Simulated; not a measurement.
Species: C$_{3}$H$_{4}$Cl (charge 0, doublet). SMILES: C=[C]CCl
Structure (B3LYP-D3(BJ)/def2-TZVP minimum search):
```xyz
8

C     -1.9715     0.0061    -0.6626
C     -0.7536    -0.0651    -1.1101
C      0.6418    -0.0785    -0.7570
Cl     0.8933     0.0583     1.0772
H     -2.8334    -0.0201    -1.3206
H     -2.1693     0.0961     0.4062
H      1.1843     0.7644    -1.1798
H      1.1319    -1.0076    -1.0404
```
Charge 0, spin multiplicity 2.

Wanted: atomisation energy, in kcal/mol. Set-up: six Cartesian d functions in 6-31G* and its kin unless marked 5d; LANL2DZ with its own core potentials from Na on; 6-311+G** with 5d, 6d on Na to Ar; non-relativistic; no spin-orbit coupling; UHF or UKS for open shells; atomisation electronic, to ground-state atoms; no dispersion term unless named; frozen cores in correlated levels. Ab initio and DFT rows: single points at B3LYP-D3(BJ) geometries. A UHF reference is markedly spin-contaminated in at least one set, which strains HF and MP2.

| level | program | atomisation energy (kcal/mol) |
|---|---|---|
| SVWN5/6-31G* | unnamed code | 837.8 |
| PBE/STO-3G | unnamed code | 867.7 |
| PBE/3-21G | unnamed code | 735.6 |
| PBE/def2-SVP | unnamed code | 751.4 |
| PBE/6-311+G** | unnamed code | 742.4 |
| BLYP/6-31G* | unnamed code | 719.3 |
| B3LYP/LANL2DZ | unnamed code | 689.6 |
| B3LYP/6-31G* | unnamed code | 719.2 |
| MP2/6-31G* | unnamed code | 664.9 |
| B3LYP-D3(BJ)/def2-TZVPD | unnamed code + dftd3 | 726.8 |
| wB97M-V/def2-TZVPD | unnamed code | 725.0 |
| B2PLYP-D3(BJ)/def2-TZVPD | unnamed code + dftd3 | 718.4 |

No value to compare with is used here. The 9 habitual levels span 664.9 (MP2/6-31G*) to 867.7 kcal/mol (PBE/STO-3G); B2PLYP-D3(BJ)/def2-TZVPD gives 718.4.

The levels are drawn from those run, B3LYP/6-31G* more often than the rest, none by its result; left out are runs that failed, that the program found above a lower state of the same kind, or whose <S^2> lies over 0.5 above the pure value.
